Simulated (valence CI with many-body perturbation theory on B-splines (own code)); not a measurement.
# E1 transitions of Lv¹¹¹⁺

Method: configuration interaction combined with many-body perturbation theory (CI+MBPT): three valence electrons over a frozen Dirac-Fock core [He], a basis of 11 s, 11 p, 10 d, 8 f, 5 g, 2 h functions for each j, with the one-electron correlation potential Σ1, the two-electron term Σ2, the three-electron term Σ3, Breit, model QED; selected CI, second order for the rest, scaled by the run's own slope (own B-spline code, finite nucleus).

No measured spectrum was set against this ion. As an estimate, large intervals hold to a few tenths of a per cent, small ones and those within an open d or f shell to about a per cent. The start configuration was taken from a lighter ion of the sequence.

Lines 51 to 100 of 600 in falling wavelength, among levels below 440040 × 10³ cm⁻¹, chosen from the strongest by gf and those to the six lowest levels. Wavelengths and rates use the calculated energies. Electric multipoles are in the length gauge, E1 and E2 with the static RPA response of the core. Weak lines are less certain than strong ones. Lines between different terms over intervals too small for the method are left out, as are lines whose strength nearly cancels. The highest levels of a list are the least certain.

Levels are named by their leading jj configuration (3d3/2^4 stands for four electrons in 3d with j = 3/2), which in mixed levels can hold well under half, so a name can repeat and another be missing. Letters in brackets count levels of one name in rising energy.

```tsv
λ vac (Å)	Upper	Lower	A (s⁻¹)	log gf	Branch %
25.45	(2s 2p1/2 6d3/2) J=3/2 [b]	(2s 2p1/2 6p1/2) J=1/2 [b]	3.81e+12	0.17	0.2
25.38	(2s 2p1/2 6d3/2) J=1/2	(2s 2p1/2 6p1/2) J=1/2 [b]	6.08e+12	0.07	0.3
25.30	(2s 2p1/2 6p3/2) J=3/2 [b]	(2s 2p1/2 6s) J=1/2 [b]	3.88e+12	0.17	0.9
25.24	(2s 2p1/2 6p3/2) J=1/2	(2s 2p1/2 6s) J=1/2 [b]	6.17e+12	0.07	1.1
25.21	(2s^2 6d3/2) J=3/2	(2s^2 6p1/2) J=1/2	7.00e+12	0.43	0.4
25.20	(2s 2p1/2 6d3/2) J=3/2 [a]	(2s 2p1/2 6p1/2) J=1/2 [a]	7.01e+12	0.43	0.7
25.15	(2s 2p1/2 6d3/2) J=5/2	(2s 2p1/2 6p1/2) J=3/2	7.08e+12	0.61	1.3
25.12	(2s 2p1/2 6p3/2) J=3/2 [a]	(2s 2p1/2 6s) J=1/2 [a]	7.11e+12	0.43	2.3
25.09	(2s^2 6p3/2) J=3/2	(2s^2 6s) J=1/2	7.16e+12	0.43	3.5
25.06	(2s 2p1/2 6d3/2) J=3/2 [b]	(2s 2p1/2 6p1/2) J=3/2	3.19e+12	0.08	0.2
25.06	(2s 2p1/2 6p3/2) J=5/2	(2s 2p1/2 6s) J=3/2	7.19e+12	0.61	4.0
25.04	(2s 2p1/2 6p3/2) J=3/2 [b]	(2s 2p1/2 6s) J=3/2	3.20e+12	0.08	0.8
20.09	(2p1/2^2 2p3/2) J=3/2	(2s 2p1/2 2p3/2) J=5/2	9.41e+10	-1.64	0.0
14.45	(2s 2p1/2 5d3/2) J=3/2 [b]	(2s 2p1/2 5p1/2) J=1/2 [b]	9.52e+12	0.08	0.3
14.43	(2s 2p1/2 5d3/2) J=1/2	(2s 2p1/2 5p1/2) J=1/2 [b]	1.48e+13	-0.03	0.4
14.34	(2s 2p1/2 5p3/2) J=3/2 [b]	(2s 2p1/2 5s) J=1/2 [b]	9.98e+12	0.09	1.6
14.33	(2s 2p1/2 5p3/2) J=1/2	(2s 2p1/2 5s) J=1/2 [b]	1.58e+13	-0.01	1.9
14.31	(2p1/2^2 5d3/2) J=3/2	(2p1/2^2 5p1/2) J=1/2	1.75e+13	0.33	1.9
14.30	(2s^2 5d3/2) J=3/2	(2s^2 5p1/2) J=1/2	1.76e+13	0.33	0.6
14.29	(2s 2p1/2 5d3/2) J=3/2 [a]	(2s 2p1/2 5p1/2) J=1/2 [a]	1.73e+13	0.33	1.1
14.26	(2s 2p1/2 5d3/2) J=5/2	(2s 2p1/2 5p1/2) J=3/2	1.76e+13	0.51	2.1
14.26	(2p1/2^2 5p3/2) J=3/2	(2p1/2^2 5s) J=1/2	1.82e+13	0.35	2.8
14.23	(2s 2p1/2 5p3/2) J=3/2 [a]	(2s 2p1/2 5s) J=1/2 [a]	1.81e+13	0.34	4.4
14.21	(2s^2 5p3/2) J=3/2	(2s^2 5s) J=1/2	1.84e+13	0.35	7.9
14.21	(2s 2p1/2 5d3/2) J=3/2 [b]	(2s 2p1/2 5p1/2) J=3/2	7.90e+12	-0.02	0.3
14.20	(2s 2p1/2 5p3/2) J=5/2	(2s 2p1/2 5s) J=3/2	1.84e+13	0.52	8.1
14.19	(2s 2p1/2 5p3/2) J=3/2 [b]	(2s 2p1/2 5s) J=3/2	8.23e+12	0.00	1.4
14.13	(2p1/2 2p3/2 3d5/2) J=7/2 [b]	(2p1/2 2p3/2 3p3/2) J=5/2 [b]	1.50e+12	-0.44	0.0
14.12	(2p1/2 2p3/2 3d5/2) J=5/2 [b]	(2p1/2 2p3/2 3p3/2) J=3/2 [b]	1.44e+12	-0.59	0.0
14.04	(2p1/2^2 3d5/2) J=5/2	(2p1/2^2 3p3/2) J=3/2	2.15e+12	-0.42	0.0
13.94	(2s 2p1/2 3d5/2) J=5/2 [a]	(2s 2p1/2 3p3/2) J=3/2 [a]	2.18e+12	-0.42	0.0
13.92	(2s 2p3/2 3d5/2) J=7/2 [a]	(2s 2p3/2 3p3/2) J=5/2 [a]	1.74e+12	-0.39	0.0
13.92	(2s 2p1/2 3d5/2) J=7/2	(2s 2p1/2 3p3/2) J=5/2	2.21e+12	-0.29	0.0
13.90	(2s 2p1/2 3d5/2) J=5/2 [b]	(2s 2p1/2 3p3/2) J=3/2 [b]	1.87e+12	-0.49	0.0
13.90	(2p1/2 2p3/2 3d5/2) J=7/2 [a]	(2p1/2 2p3/2 3p3/2) J=5/2 [a]	2.15e+12	-0.30	0.1
13.83	(2p1/2 2p3/2 3d5/2) J=9/2	(2p1/2 2p3/2 3p3/2) J=7/2	2.23e+12	-0.19	0.1
13.82	(2s 2p3/2 3d5/2) J=5/2 [b]	(2s 2p3/2 3p3/2) J=3/2 [b]	1.81e+12	-0.51	0.0
13.74	(2s^2 3d5/2) J=5/2	(2s^2 3p3/2) J=3/2	2.33e+12	-0.40	0.0
13.73	(2s 2p3/2 3d5/2) J=9/2	(2s 2p3/2 3p3/2) J=7/2	2.31e+12	-0.19	10.6
13.72	(2s 2p3/2 3d5/2) J=7/2 [b]	(2s 2p3/2 3p3/2) J=5/2 [b]	2.21e+12	-0.30	0.1
13.46	(2s 2p3/2 3d5/2) J=5/2 [a]	(2s 2p3/2 3p3/2) J=3/2 [a]	1.40e+12	-0.64	0.0
7.220	(2s 2p1/2 4d3/2) J=3/2 [b]	(2s 2p1/2 4p1/2) J=1/2 [b]	2.76e+13	-0.06	0.5
7.204	(2s 2p1/2 4d3/2) J=1/2	(2s 2p1/2 4p1/2) J=1/2 [b]	4.09e+13	-0.20	0.6
7.172	(2s 2p1/2 6p1/2) J=3/2	(2s 2p1/2 5d3/2) J=3/2 [b]	1.32e+13	-0.39	1.3
7.167	(2s 2p1/2 4p3/2) J=3/2 [b]	(2s 2p1/2 4s) J=1/2 [b]	3.05e+13	-0.03	3.2
7.164	(2s 2p1/2 4p3/2) J=1/2	(2s 2p1/2 4s) J=1/2 [b]	4.68e+13	-0.14	3.5
7.159	(2p1/2^2 6p1/2) J=1/2	(2p1/2^2 5d3/2) J=3/2	5.85e+13	-0.05	3.8
7.159	(2s 2p1/2 6p1/2) J=3/2	(2s 2p1/2 5d3/2) J=5/2	4.46e+13	0.14	4.3
7.156	(2s 2p1/2 6p1/2) J=1/2 [a]	(2s 2p1/2 5d3/2) J=3/2 [a]	5.92e+13	-0.04	6.8
7.155	(2s^2 6p1/2) J=1/2	(2s^2 5d3/2) J=3/2	5.92e+13	-0.04	10.0
```

Cost: the calculation behind this took 2.7 min of wall time on one thread of Intel Xeon Platinum 8259CL (Skylake/Cascade Lake). The host was shared with other jobs.
